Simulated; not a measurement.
Consider the ligand exchange at a B–C bond: `CC[BH][GeH3]` + CH₃SH → `CS[BH][GeH3]` + `CC`.

Computed with an electronic-structure code on PBE0-D4/def2-TZVP structures; ΔE is electronic, products minus reactants. CBS: MP2 limit from def2 TZ/QZ plus the TZ coupled-cluster correction, frozen cores. This one scheme is used for every species. For Ge outer-core shells are correlated without core-valence functions, which leaves a few kJ/mol of doubt a bond. Scalar relativity is left out up to krypton. Each species was taken in one conformer, which may not be the lowest.

`CC[BH][GeH3]`:

Z-matrix (Å, degrees):
```
C
C 1 1.522
H 1 1.093 2 111.3
H 1 1.093 2 112.0 3 120.4
H 1 1.093 2 111.1 3 -119.4
B 2 1.551 1 119.7 3 55.5
H 2 1.107 1 110.4 3 -62.8
H 2 1.099 1 111.4 3 -175.7
Ge 6 2.070 2 123.2 1 -9.2
H 6 1.199 2 117.9 1 172.9
H 9 1.544 6 111.0 2 -55.1
H 9 1.539 6 114.2 2 -176.6
H 9 1.544 6 110.5 2 62.3
```

CH₃SH:

Z-matrix (Å, degrees):
```
C
S 1 1.806
H 1 1.089 2 111.5
H 1 1.089 2 111.5 3 -123.8
H 1 1.090 2 106.2 3 118.1
H 2 1.342 1 97.1 3 61.9
```

`CS[BH][GeH3]`:

Cartesian coordinates in Å:
```
C 1.959 0.357 -1.402
S 0.393 -0.479 -1.047
B -0.201 0.187 0.453
Ge -1.984 -0.528 1.189
H 1.876 0.869 -2.361
H 2.751 -0.388 -1.464
H 2.182 1.074 -0.615
H 0.425 1.032 1.020
H -3.002 0.619 1.339
H -2.618 -1.608 0.295
H -1.782 -1.134 2.592
```

`CC`:

Cartesian coordinates in Å:
```
C 0.102 0.652 0.375
C -0.102 -0.652 -0.375
H 1.035 0.644 0.944
H 0.142 1.503 -0.309
H -0.711 0.838 1.081
H -1.035 -0.644 -0.944
H -0.142 -1.503 0.309
H 0.711 -0.838 -1.081
```

| level | ΔE (kJ/mol) |
| --- | --- |
| SCS-MP2/def2-TZVPP | -117.3 |
| HF/CBS(def2) | -103.3 |

(1) What does CCSD(T)/CBS give? (Best estimate.)

Largest T1 diagnostic among the species: 0.014.

Results:

(1) The calculation gave: -115.8 kJ/mol. The listed levels differ from it by -1.5, 12.5 kJ/mol.

From PBE to PBE0 (25 % exact exchange), in def2-TZVPP and without D4, ΔE moves by +4.3 kJ/mol. In def2-TZVPP, CCSD(T) changes the Hartree–Fock value by −12.2 kJ/mol (the triples alone add −4.7 kJ/mol) and MP2 changes it by −17.2 kJ/mol.

CCSD(T)/CBS has its own doubt, a few kJ/mol and more with outer-core shells, so smaller differences from it don't rank the levels.

Wall times of runs on species here (6 to 13 atoms): PBE0-D4/def2-TZVPP single point (4 runs), 0.35 to 3.9 s each; PBE0-D4/def2-TZVP vibrational analysis (2 runs), 7.5 to 20 s each; PBE0-D4/def2-TZVP relaxation (4 runs), 2.7 to 45 s each; CCSD(T)/def2-TZVPP single point (4 runs), 1.4 s to 4.3 min each. They ran on 2 to 4 threads of Arm Neoverse V1 or Intel Xeon 6975P-C (where recorded). Some hosts were shared, so the times are rough. The program was a development build.
